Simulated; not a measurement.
Ionisation ladder of iridium, from Ir to Ir21+. Each ion is in the ground configuration listed by NIST, and IE = E(next ion) - E(this ion). Method: non-relativistic Kohn-Sham, LDA (Slater exchange, Perdew-Wang correlation), spin-unpolarised, spherical densities, point nucleus; relativity is left out, which matters for an element this heavy; computed with a radial shooting solver on a logarithmic mesh with Libxc functionals.

species           configuration  IE, Delta-SCF (eV)  -e(HOMO) (eV)  HOMO  <r> HOMO (bohr)  IE, NIST (eV)       kind  error (eV)
Ir            [Xe] 4f14 5d7 6s2               8.544          5.321    6s             3.25          8.967       exp.      -0.423
Ir+           [Xe] 4f14 5d7 6s1              15.438         11.896    6s             2.99           17.0  semi-emp.      -1.562
Ir2+              [Xe] 4f14 5d7              31.670         25.409    5d             1.60             28     theory      +3.670
Ir3+              [Xe] 4f14 5d6              44.932         38.125    5d             1.52             40     theory      +4.932
Ir4+              [Xe] 4f14 5d5              59.169         51.901    5d             1.46             57     theory      +2.169
Ir5+              [Xe] 4f14 5d4              74.249         66.578    5d             1.41             72     theory      +2.249
Ir6+              [Xe] 4f14 5d3              90.074         82.044    5d             1.37             89     theory      +1.074
Ir7+              [Xe] 4f14 5d2              106.57         98.215    5d             1.33            105     theory        +1.6
Ir8+              [Xe] 4f14 5d1              123.67         115.02    5d             1.29            123  semi-emp.        +1.0
Ir9+                  [Xe] 4f14              192.83         182.66    5p             1.09            195  semi-emp.        -2.0
Ir10+    [Kr] 4d10 4f14 5s2 5p5              213.45         203.07    5p             1.07            217     theory        -3.6
Ir11+    [Kr] 4d10 4f14 5s2 5p4              234.46         223.89    5p             1.06            240     theory        -5.5
Ir12+    [Kr] 4d10 4f14 5s2 5p3              255.83         245.09    5p             1.04            264     theory        -8.2
Ir13+    [Kr] 4d10 4f14 5s2 5p2              277.53         266.63    5p             1.03            303     theory       -25.5
Ir14+    [Kr] 4d10 4f14 5s2 5p1              299.50         288.47    5p             1.02            329     theory       -29.5
Ir15+        [Kr] 4d10 4f14 5s2              385.30         343.72    5s            0.961            356     theory       +29.3
Ir16+        [Kr] 4d10 4f13 5s2              425.47         371.53    5s            0.944            407     theory       +18.5
Ir17+        [Kr] 4d10 4f12 5s2              412.08         400.03    5s            0.928            445     theory       -32.9
Ir18+        [Kr] 4d10 4f12 5s1              436.15         424.15    5s            0.918            472     theory       -35.8
Ir19+            [Kr] 4d10 4f12              526.13         504.50    4f            0.475            510     theory       +16.1
Ir20+            [Kr] 4d10 4f11              570.24         547.98    4f            0.466            560     theory       +10.2
Ir21+            [Kr] 4d10 4f10              615.58         592.71    4f            0.458            610     theory        +5.6

Reference values: NIST Atomic Spectra Database (exp. = measured, semi-emp. = semi-empirical, theory = theoretical value adopted there). Errors are taken from the NIST values before rounding. The ionisation energy per charge of the ion left behind rises most, in proportion, at Ir9+ ([Xe] 4f14), from 13.741 to 19.283 eV. Against the entries that are not theoretical the mean signed error is -3.5 % and the largest -9.2 %. Relativity is left out here, which matters for elements this heavy. Spin polarisation and multiplet splitting are left out, so open shells lie too high by an amount that depends on their filling. Where the value falls from one ion to the next, the NIST configurations are not the lowest of this model.

Beside tabulated values, note that spin-unpolarised runs miss the spin-polarisation part of the exchange energy of open shells.

Timing: 23 timed runs behind this took 0.08 to 0.14 s of wall time each (median 0.1 s), on one thread (processor not recorded).
